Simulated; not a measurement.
Numerical settings for neutral livermorium, [Rn] 5f14 6d10 7s2 7p4. Calculated with a radial shooting solver on a logarithmic mesh with Libxc functionals: Dirac Kohn-Sham, BLYP, spin-unpolarised, spherical densities, point nucleus; open shells are shared between the two j in proportion to 2j + 1. The defaults (mesh step 0.008 in ln r, mesh end at 40 bohr or more with all orbitals vanishing there, Anderson mixing 0.5 over 9 steps, residual threshold near 1e-9 with the energy settled to 1e-9 hartree or 1e-11 of itself, here a cap of 100 iterations) give E = -52517.683 hartree and 7p3/2 at -3.938 eV in 15 iterations. Run on one thread of a shared host, so times are rough (Arm Neoverse N1): 0.32 s of CPU time, 0.32 s wall, 15 iterations on 2728 mesh points. Changes against that run (0 stands for a change within the tolerance of the run):

| setting | iterations | converged | E (mhartree) | e(7p3/2) (meV) | CPU (s) |
|---|---|---|---|---|---|
| mesh step in ln r 0.08 | 2 | no | diverged | - | 0.1 |
| mesh step in ln r 0.03 | 15 | yes | +0.0582 | 0 | 0.11 |
| mesh step in ln r 0.012 | 15 | yes | 0 | 0 | 0.22 |
| mesh end (bohr) 20 | 15 | yes | 0 | +0.00595 | 0.3 |
| mesh end (bohr) 8 | 15 | yes | +8.72 | +363 | 0.3 |
| residual threshold 1e-16 | 100 | no | 0 | 0 | 0.97 |
| residual threshold 1e-13 | 21 | yes | 0 | 0 | 0.39 |
| mixing 0.2 | 17 | yes | 0 | 0 | 0.37 |
| linear mixing, mixing 0.2 | 92 | yes | 0 | 0 | 1.3 |
| linear mixing, mixing 0.8 | 100 | no | 0 | 0 | 1.6 |
| mixing history 20 | 16 | yes | 0 | 0 | 0.33 |
| iteration cap 2 | 2 | no | +5.09e+03 | -3.96e+03 | 0.07 |

Settings that end as converged yet miss the energy by more than 1 mhartree: mesh end (bohr) 8 (+0.00872 hartree). A mesh that ends early acts as a hard wall.
